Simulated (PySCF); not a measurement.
Isomers of CH12OSi4, mass 151.997 u with the commonest isotopes. The calculation used CAM-B3LYP/def2-SVPD in PySCF (dipole) on a GFN2-xTB geometry, gas phase. One conformer each, none proved a minimum here; rigid rotors.

Problem. Order these by rotational constant B, smallest first.
A. `[CH3:1][SiH2:2][Si@H:3]([OH:4])[SiH2:5][SiH3:6]` with C1–Si2–Si3–O4 180°, Si2–Si3–O4–H -67°, Si2–Si3–Si5–Si6 -58°
B. `[CH3:1][Si@H:2]([OH:3])[SiH:4]([SiH3:5])[SiH3:6]` with C1–Si2–O3–H 53°, C1–Si2–Si4–Si5 169°
C. `[SiH3]OC([SiH3])([SiH3])[SiH3]`
D. `[CH3:1][Si@@H:2]([SiH3:3])[SiH2:4][O:5][SiH3:6]` with C1–Si2–Si4–O5 -174°, Si2–Si4–O5–Si6 35°

Solution. D (858.7 MHz), A (940.0 MHz), B (999.4 MHz), C (1062 MHz).

Problem. Order these by out-of-plane moment Σ m c² = (Ia + Ib − Ic)/2, smallest first.
A. `[SiH3]OC([SiH3])([SiH3])[SiH3]`
B. `[SiH3:1][O:2][C@@H:3]([SiH3:4])[SiH2:5][SiH3:6]` with Si1–O2–C3–Si4 100°, O2–C3–Si5–Si6 -47°
C. `[CH3:1][Si@H:2]([OH:3])[SiH:4]([SiH3:5])[SiH3:6]` with C1–Si2–O3–H 53°, C1–Si2–Si4–Si5 169°
D. `[CH3:1][SiH2:2][Si@H:3]([OH:4])[SiH2:5][SiH3:6]` with C1–Si2–Si3–O4 180°, Si2–Si3–O4–H -67°, Si2–Si3–Si5–Si6 -58°
E. `[CH3:1][Si@@H:2]([SiH3:3])[SiH2:4][O:5][SiH3:6]` with C1–Si2–Si4–O5 -174°, Si2–Si4–O5–Si6 35°

Solution. E (25.98 u·Å²), D (27.62 u·Å²), C (61.72 u·Å²), B (83.22 u·Å²), A (164.47 u·Å²).

Problem. Order these by radius of gyration √(Σ m r²/M), smallest first.
A. `[CH3:1][SiH2:2][Si@H:3]([OH:4])[SiH2:5][SiH3:6]` with C1–Si2–Si3–O4 180°, Si2–Si3–O4–H -67°, Si2–Si3–Si5–Si6 -58°
B. `[SiH3]OC([SiH3])([SiH3])[SiH3]`
C. `[SiH3:1][O:2][C@@H:3]([SiH3:4])[SiH2:5][SiH3:6]` with Si1–O2–C3–Si4 100°, O2–C3–Si5–Si6 -47°

Solution. B (2.064 Å), C (2.255 Å), A (2.345 Å).

```tsv
SMILES	point group	Ia (u·Å²)	Ib (u·Å²)	Ic (u·Å²)	κ	μa (D)	μb (D)	μc (D)
C[SiH2][Si@H](O)[SiH2][SiH3]	C1	325.69	537.66	808.11	-0.32	0.15	0.48	0.94
[SiH3]O[C@@H]([SiH3])[SiH2][SiH3]	C1	322.21	533.88	689.65	-0.49	0.63	0.42	0.68
C[Si@H](O)[SiH]([SiH3])[SiH3]	C1	337.28	505.68	719.52	-0.25	1.92	0.13	0.04
C[Si@@H]([SiH3])[SiH2]O[SiH3]	C1	271.83	588.53	808.39	-0.62	0.87	0.27	0.00
[SiH3]OC([SiH3])([SiH3])[SiH3]	Cs	335.87	476.02	482.95	-0.93	0.09	0.00	0.67
```

Time and hardware: 5 timed runs behind this (TDDFT CAM-B3LYP/def2-SVPD; inputs of 18 atoms) needed 57 s to 1.8 min of wall time each (median 77 s), on one thread of Arm Neoverse N1 or Arm Neoverse V1. The hosts were shared with other jobs, which can slow a run.
